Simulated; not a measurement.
A set of 12 reactions (atomization), with CCSD(T)/CBS values in kJ/mol:

```
                                             reaction      ΔE
                        `NBBr` → B• + Br• + 3 H• + N•  2098.9
                    `FB1CCC1` → B• + 3 C• + F• + 6 H•  4580.2
           `C=[N][AlH][NH2]` → Al• + C• + 5 H• + 2 N•  3194.4
                  `[F][Al]([F])[I]` → Al• + 2 F• + I•  1517.2
                 `CCN[SiH3]` → 2 C• + 9 H• + N• + Si•  4603.1
        `C[S][Zn][SH]` → C• + 4 H• + 2 S• + Zn (atom)  2429.6
      `[AlH2][BH]C[SeH]` → Al• + B• + C• + 6 H• + Se•  3042.7
          `C[SiH2]SC#N` → 2 C• + 5 H• + N• + S• + Si•  3777.2
               `CC[S][SnH3]` → 2 C• + 8 H• + S• + Sn•  3909.8
         `O=C=N[SiH2]O` → C• + 3 H• + N• + 2 O• + Si•  3380.2
                `Ic1cccc2ccccc12` → 10 C• + 7 H• + I•  8842.7
`[CH3][GeH]([Cl])[SeH]` → C• + Cl• + Ge• + 5 H• + Se•  2844.5
```

Calculated with an electronic-structure code (gas phase, PBE0-D4/def2-TZVP geometries, no zero-point term in ΔE). CBS: MP2 limit from def2 TZ/QZ plus the TZ coupled-cluster correction, frozen cores. This one scheme is used for every species, atoms too. Functionals use def2-TZVPP. B3LYP here is the variant with VWN-RPA as its local correlation; programs differ in this. Open shells (•) are unrestricted, without spin–orbit coupling. Spin–orbit coupling would lower the free atoms: a little for Al, B, C, Cl, F, O, S, Si; clearly for Br, Ge, Se; strongly for I, Sn. def2 core potentials past Kr. Bonds to Br, Ge, I, Se, Sn, Zn are less sure, by a few kJ/mol each and by 10 to 20 or more in all where they break to atoms, as the def2 sets lack core-valence functions. Scalar relativity is left out up to krypton. One conformer a species, not always the lowest. Close contacts that the SMILES don't draw, and that count in the energies: Se···Al 2.75 Å in `[AlH2][BH]C[SeH]`.

(1) Give the mean, mean absolute and largest difference (level minus CCSD(T)/CBS, kJ/mol) for: PBE-D4, PBE0-D4, ωB97X-V, ωB97M-V, B2PLYP, PBE, PBE0, B3LYP, HF/def2-TZVPP, CCSD(T)/def2-TZVPP, HF/def2-QZVPP, SCS-MP2/def2-QZVPP, HF/CBS(def2), CCSD/CBS(def2). (An estimate is asked.)

The largest T1 diagnostic in the set is 0.018, for Al• (customary mark 0.045).

CCSD(T)/CBS is a level of theory with its own doubt, and the functionals carry their triple-zeta basis error, so these figures describe this set and don't rank the functionals.

Answers

(1) The calculation gave: 
```
             level     mean  mean absolute  largest
            PBE-D4     83.5           85.9    415.3
           PBE0-D4     17.0           36.9    220.5
           ωB97X-V     10.4           16.0    -33.2
           ωB97M-V      7.9           19.6    -39.3
            B2PLYP    -38.6           38.6    -76.0
               PBE     61.0           68.9    346.1
              PBE0     -2.2           37.7    161.1
             B3LYP    -38.7           38.8    -72.7
     HF/def2-TZVPP  -1006.7         1006.7  -2348.5
CCSD(T)/def2-TZVPP    -99.0           99.0   -214.4
     HF/def2-QZVPP  -1001.4         1001.4  -2341.5
SCS-MP2/def2-QZVPP     14.4           25.2     63.4
      HF/CBS(def2)  -1000.6         1000.6  -2340.4
    CCSD/CBS(def2)    -61.9           61.9   -197.8
```

Wall-clock times of runs on species here (4 to 18 atoms): PBE-D4/def2-TZVPP single point (12 runs), 1.4 to 13 s each on 2 to 4 threads, plus one NVIDIA H100 GPU for one of the runs; wB97X-V/def2-TZVPP single point (12 runs), 3.6 to 18 s each on 2 to 4 threads, plus one NVIDIA H100 GPU for one of the runs; B97M-V/def2-TZVPP single point (8 runs), 3.7 to 21 s each on 2 to 4 threads, plus one NVIDIA H100 GPU for one of the runs; MP2/def2-QZVPP single point (11 runs), 9.5 to 50 s each on 2 to 4 threads, plus one NVIDIA H100 GPU for one of the runs; PBE0-D4/def2-TZVP relaxation (12 runs), 10 s to 1.7 min each on 2 to 4 threads, plus one NVIDIA H100 GPU for one of the runs; PBE0-D4/def2-TZVP vibrational analysis (7 runs), 42 s to 5 min each on 2 to 4 threads. They ran on various AMD EPYC, Arm Neoverse and Intel Xeon processors (where recorded). Some hosts and some GPUs were shared, so the times are rough. The program was a development build.
